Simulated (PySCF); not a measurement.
Vertical excitations of a molecule C2H7FOSi from PySCF 2.14.0 with TDA-PBE/def2-SVPD, as energy in eV (oscillator strength): 6.63 (0.009), 7.21 (0.001), 7.53 (0.023), 7.55 (0.028), 7.95 (0.008), 8.15 (0.069), 8.17 (0.007), 8.33 (0.015), 8.39 (0.020), 8.48 (0.006). Lowest triplet (TDA): 6.46 eV. Geometry: PBE-D3(BJ)/def2-SVP. Other conformers were not sampled.

### Question
Which molecule gave these data?
(A) CC[SiH](O)F
(B) C[C@@H](O)[SiH2]F
(C) OC[SiH2]CF
(D) OC[C@H](F)[SiH3]

### Answer
A, CC[SiH](O)F
